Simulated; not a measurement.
CH8N2Si2 (`N[SiH2]N1C[SiH2]1`). Charge 0, multiplicity 1.

Cartesian coordinates in Å:
```
N 0.519 0.106 2.399
Si -0.619 0.381 1.152
N -0.196 -0.212 -0.396
C 0.853 0.231 -1.357
Si -0.554 -0.775 -1.957
H 1.205 0.803 2.633
H 0.818 -0.818 2.662
H -0.772 1.863 1.124
H -1.901 -0.300 1.468
H 1.839 -0.205 -1.202
H 0.888 1.302 -1.564
H -0.425 -2.225 -2.232
H -1.654 -0.151 -2.728
```

(1) List the harmonic frequencies (cm⁻¹, unscaled) at PBE0-D4/def2-TZVP. (Best estimate.)

(2) Is this a minimum?

(3) Give the ideal-gas thermochemistry at 298.15 K and 1 bar (rigid rotor, harmonic oscillator; point group C1, symmetry number 1).

(4) Rotational constants (cm⁻¹)?

## Answers

(1) Computed: 28, 73, 147, 205, 273, 340, 499, 505, 570, 640, 675, 740, 780, 816, 852, 861, 894, 923, 939, 988, 1084, 1106, 1221, 1468, 1581, 2194, 2220, 2241, 2252, 3073, 3148, 3617, 3714.

(2) Yes, all 33 modes are real.

(3) Zero-point energy 243.3 kJ/mol; H(298) − E = 266.9 kJ/mol; entropy 372.0 J/(mol·K), of which translation 166.8, rotation 113.8, vibration 91.5; G(298) − E = 156.0 kJ/mol. Modes under 100 cm⁻¹ are hindered rotations or soft bends, so the harmonic entropy is rough.

(4) 0.2767, 0.05332, 0.04954.

Wall times of runs on this molecule (13 atoms): PBE0-D4/def2-TZVP relaxation, 72 s; PBE0-D4/def2-TZVP vibrational analysis, 3.4 min. They ran on 4 threads of Arm Neoverse V1. The hosts were shared, so the times are rough. The program was a development build.
